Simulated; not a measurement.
Species: Cs26+. Configuration: [Ar] 3d10 4s1 (the NIST ground configuration).

All-electron calculation, non-relativistic Kohn-Sham, r2SCAN, spin-polarised, spherical densities, point nucleus; open shells are filled with parallel spins first (spin-orbit coupling, left out, can overturn this in heavy ions); meta-GGA in the generalised Kohn-Sham scheme; relativity is left out, which matters for an element this heavy. Program: a radial shooting solver on a logarithmic mesh with Libxc functionals.

Energy parts (eV):
| part | energy |
|---|---|
| total | -196731.41 |
| kinetic | 196689.87 |
| electron-nucleus | -439996.49 |
| Hartree | 50877.17 |
| exchange-correlation | -4301.96 |

Orbitals (lengths in bohr, moments of r in powers of bohr; <r^-3> diverges for s and p1/2; r(max) is where P^2 peaks):
| orbital | occ. | eigenvalue (eV) | <1/r> | r(max) | <r^4> | <r^-3> |
|---|---|---|---|---|---|---|
| 1s up | 1 | -35147.93 | 54.47 | 0.01830 | 2.636e-06 | - |
| 1s down | 1 | -35147.37 | 54.46 | 0.01830 | 2.636e-06 | - |
| 2s up | 1 | -6089.880 | 12.57 | 0.1008 | 0.0004581 | - |
| 2s down | 1 | -6089.572 | 12.57 | 0.1008 | 0.0004581 | - |
| 2p up | 3 | -5787.742 | 12.57 | 0.07875 | 0.0002966 | 5532 |
| 2p down | 3 | -5787.357 | 12.57 | 0.07875 | 0.0002966 | 5532 |
| 3s up | 1 | -1882.582 | 4.704 | 0.2831 | 0.01722 | - |
| 3s down | 1 | -1881.908 | 4.703 | 0.2832 | 0.01716 | - |
| 3p up | 3 | -1753.884 | 4.630 | 0.2696 | 0.01608 | 1100 |
| 3p down | 3 | -1753.065 | 4.631 | 0.2696 | 0.01600 | 1100 |
| 3d up | 5 | -1518.652 | 4.507 | 0.2179 | 0.01210 | 182.1 |
| 3d down | 5 | -1517.775 | 4.509 | 0.2179 | 0.01201 | 182.3 |
| 4s up | 1 | -873.8503 | 2.251 | 0.6170 | 0.2710 | - |
| 4s down | 0 | -860.6562 | 2.262 | 0.6157 | 0.2721 | - |

The highest occupied level is 4s up at -873.85 eV. Virial ratio -V/T = 2.00021. Summed over all electrons, <r^2> = 2.208 bohr^2, which gives a Langevin (diamagnetic) susceptibility term of -1.75 x 10^-6 cm^3/mol. Spin moment in Bohr magnetons: 1. The electron density at the nucleus is 1.176e+05 e/bohr^3.

Cost: the run behind this took 0.15 s of wall time on one thread (processor not recorded).
